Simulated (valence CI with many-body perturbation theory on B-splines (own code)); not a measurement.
## Bk91+: calculated level list

Computed by relativistic CI+MBPT: four valence electrons over a frozen Dirac-Fock core [He], a basis of 9 s, 9 p, 8 d, 6 f, 3 g, 1 h functions for each j, with the one-electron correlation potential Σ1, the two-electron term Σ2, the three-electron term Σ3, Breit, model QED; selected CI, second order for the rest, scaled by the run's own slope (own B-spline code, finite nucleus).

No measured spectrum was set against this ion. As an estimate, large intervals hold to a few tenths of a per cent, small ones and those within an open d or f shell to about a per cent.

Levels 1 to 40 of 40, with energies above the lowest level, (2s^2 2p1/2^2) J=0. "Leading %" is the weight of the configuration and term that name the level; weights of strongly mixed levels are sums over their largest components and can fall short, so below about 35 % the name and the second component can differ from the true leading terms, or belong to a minority configuration. In the jj column 3d3/2^4 stands for four electrons in 3d with j = 3/2. Lifetimes count E1, E2, E3, M1 and M2 decay at the calculated energies, and are blank where another channel may lead or the interval is too uncertain; long ones can be off by a factor of two.

```csv
No.,Configuration,Term,J,E (Ry),Leading %,Second component,Lifetime,Leading jj
1,2s²2p²,³P,0,0.0,67,33 % 2s²2p² ¹S,,2s^2 2p1/2^2 (100 %)
2,2s²2p²,³P,1,382.2,100,,1.27 ps,2s^2 2p1/2 2p3/2 (100 %)
3,2s²2p²,¹D,2,383.3,66,34 % 2s²2p² ³P,70.6 ps,2s^2 2p1/2 2p3/2 (100 %)
4,2s2p³,³P°,2,417.8,50,24 % 2s2p³ ⁵S°,14.3 ps,2s 2p1/2^2 2p3/2 (100 %)
5,2s2p³,¹P°,1,427.4,32,29 % 2s2p³ ³D°,4.54 fs,2s 2p1/2^2 2p3/2 (100 %)
6,2s²2p²,³P,2,770.1,66,34 % 2s²2p² ¹D,381 fs,2s^2 2p3/2^2 (99 %)
7,2s²2p²,¹S,0,777.1,67,33 % 2s²2p² ³P,364 fs,2s^2 2p3/2^2 (99 %)
8,2s2p³,⁵S°,2,797.6,51,46 % 2s2p³ ³D°,18.3 fs,2s 2p1/2 2p3/2^2 (100 %)
9,2s2p³,³D°,3,801.0,100,,19.4 fs,2s 2p1/2 2p3/2^2 (100 %)
10,2s2p³,³P°,0,809.1,100,,5.91 fs,2s 2p1/2 2p3/2^2 (100 %)
11,2s2p³,³S°,1,811.5,54,44 % 2s2p³ ³D°,2.98 fs,2s 2p1/2 2p3/2^2 (100 %)
12,2s2p³,¹D°,2,811.7,74,21 % 2s2p³ ³D°,3.03 fs,2s 2p1/2 2p3/2^2 (100 %)
13,2s2p³,³P°,1,812.2,65,33 % 2s2p³ ¹P°,5.60 fs,2s 2p1/2 2p3/2^2 (100 %)
14,2p⁴,³P,2,849.3,67,33 % 2p⁴ ¹D,3.10 fs,2p1/2^2 2p3/2^2 (99 %)
15,2p⁴,¹S,0,856.4,66,34 % 2p⁴ ³P,2.95 fs,2p1/2^2 2p3/2^2 (99 %)
16,2s2p³,³P°,2,1192.2,50,21 % 2s2p³ ⁵S°,6.07 fs,2s 2p3/2^3 (100 %)
17,2s2p³,¹P°,1,1201.7,34,27 % 2s2p³ ³D°,2.52 fs,2s 2p3/2^3 (100 %)
18,2p⁴,³P,1,1234.5,100,,2.01 fs,2p1/2 2p3/2^3 (100 %)
19,2p⁴,¹D,2,1235.6,67,33 % 2p⁴ ³P,2.04 fs,2p1/2 2p3/2^3 (100 %)
20,2s²2p3s,³P°,0,1494.9,100,,1.01 fs,2s^2 2p1/2 3s (100 %)
21,2s²2p3s,³P°,1,1495.1,67,33 % 2s²2p3s ¹P°,869 as,2s^2 2p1/2 3s (100 %)
22,2s²2p3p,³D,1,1504.8,74,22 % 2s²2p3p ¹P,60.7 fs,2s^2 2p1/2 3p1/2 (100 %)
23,2s²2p3p,³P,0,1510.9,66,33 % 2s²2p3p ¹S,35.3 fs,2s^2 2p1/2 3p1/2 (99 %)
24,2s2p²3s,⁵P,1,1528.3,39,33 % 2s2p²3s ³S,1.01 fs,2s 2p1/2^2 3s (100 %)
25,2s2p²3s,³P,0,1532.9,67,32 % 2s2p²3s ¹S,1.06 fs,2s 2p1/2^2 3s (99 %)
26,2s2p²3p,³P°,1,1539.3,33,19 % 2s2p²3p ⁵D°,549 as,2s 2p1/2^2 3p1/2 (100 %)
27,2s2p²3p,³P°,0,1539.6,54,39 % 2s2p²3p ⁵D°,49.1 fs,2s 2p1/2^2 3p1/2 (100 %)
28,2s²2p3p,³D,2,1620.4,51,33 % 2s²2p3p ¹D,23.1 fs,2s^2 2p1/2 3p3/2 (100 %)
29,2s²2p3p,³P,1,1620.5,49,30 % 2s²2p3p ³S,27.5 fs,2s^2 2p1/2 3p3/2 (100 %)
30,2p⁴,³P,0,1626.5,66,34 % 2p⁴ ¹S,1.51 fs,2p3/2^4 (100 %)
31,2s²2p3d,³F°,2,1627.0,75,20 % 2s²2p3d ¹D°,1.21 fs,2s^2 2p1/2 3d3/2 (100 %)
32,2s²2p3d,³D°,1,1629.1,50,33 % 2s²2p3d ¹P°,135 as,2s^2 2p1/2 3d3/2 (100 %)
33,2s2p²3p,³P°,2,1653.1,21,18 % 2s²2p3d ³P°,565 as,2s 2p1/2^2 3p3/2 (63 %)
34,2s²2p3d,³F°,3,1654.7,45,33 % 2s²2p3d ¹F°,213 as,2s^2 2p1/2 3d5/2 (100 %)
35,2s2p²3p,³D°,1,1654.7,29,22 % 2s2p²3p ¹P°,788 as,2s 2p1/2^2 3p3/2 (100 %)
36,2s²2p3d,³P°,2,1655.4,30,22 % 2s²2p3d ³D°,329 as,2s^2 2p1/2 3d5/2 (63 %)
37,2s2p²3d,³D,1,1660.7,49,33 % 2s2p²3d ⁵F,1.28 fs,2s 2p1/2^2 3d3/2 (100 %)
38,2s2p²3d,³D,2,1661.1,30,15 % 2s2p²3d ³F,1.13 fs,2s 2p1/2^2 3d3/2 (100 %)
39,2s2p²3d,³D,3,1687.5,40,16 % 2s2p²3d ⁵D,213 as,2s 2p1/2^2 3d5/2 (100 %)
40,2s2p²3d,³D,2,1689.1,27,23 % 2s2p²3d ³F,213 as,2s 2p1/2^2 3d5/2 (100 %)
```

The ionisation energy to 2s²2p ²P°1/2 of the next ion comes out as 35517 eV (NIST: 35500 ± 300 eV (theoretical)). All 40 levels together are meant to be complete up to 1692.1 Ry.

The run behind this took 18 s of wall time on one thread of Arm Neoverse V1. The host was shared with other jobs, which can slow a run.
